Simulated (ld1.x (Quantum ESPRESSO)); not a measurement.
## Building the ultrasoft potential for Lr (PBE, scalar-relativistic).

```
Element                 : lawrencium (Lr)
Generator               : ld1.x (Quantum ESPRESSO) 7.5
Type                    : ultrasoft
Functional              : PBE
Relativity              : scalar-relativistic
Frozen core             : [Rn]
Valence charge          : 17
Reference configuration : 5f14 6d0 7s2 7p0 (charge +1)
Partial waves           : 7s (bound): rcut 2.90, rcutus 3.20 bohr; 7s channel at -0.45 Ry: rcut 2.90, rcutus 3.20 bohr; 7p (bound, empty): rcut 2.55, rcutus 3.35 bohr; 7p channel at 4.45 Ry: rcut 2.55, rcutus 3.35 bohr; 6d (bound, empty): rcut 2.85, rcutus 3.00 bohr; 6d channel at 1.65 Ry: rcut 2.85, rcutus 3.00 bohr; 5f (bound): rcut 1.25, rcutus 1.55 bohr; 5f channel at -1.1 Ry: rcut 1.25, rcutus 1.55 bohr
Local potential         : all-electron potential smoothed inside 2.20 bohr (lloc = -2)
Core correction         : a·sin(br)/r model core inside 1.12 bohr
Augmentation charge     : PSQ, inside the norm-conserving radii
```

All-electron outer shells of the reference configuration (PBE, scalar-relativistic, ld1.x):

| shell | level (eV) | outermost node (bohr) | outermost maximum (bohr) |
| --- | --- | --- | --- |
| 6s | -79.08 | 0.62 | 1.07 |
| 6p | -37.73 | 0.72 | 1.32 |
| 5f | -19.72 | 0.35 | 0.76 |
| 7s | -11.47 | 1.40 | 2.76 |
| 6d | -8.02 | 0.86 | 1.99 |
| 7p | -5.94 | 1.83 | 3.92 |

What the tests gave:

```
Cutoffs needed                            : 80 Ry and 140 Ry (the cutoffs (Ry, on a coarse ladder) from which the occupation-weighted sum of valence levels, in a spherical-Bessel basis at the reference potential, stays within 10 and 1 mRy of its value at 400 Ry)
Ghost test                                : no extra level below or beside the all-electron valence levels (s, p, d, f tested) (spherical-Bessel basis up to 400 Ry, 20 bohr box)
Largest excitation error                  : -452 meV (all-electron minus pseudo) for 5f13 6d0 7s2 7p1, out of 7 test configurations
Lowest eigenvalue of the overlap operator : 0.08 (p channel)
Density cutoff estimated by the generator : 365 Ry
```

Generation and tests took about 2.7 s on one core of a shared server CPU.
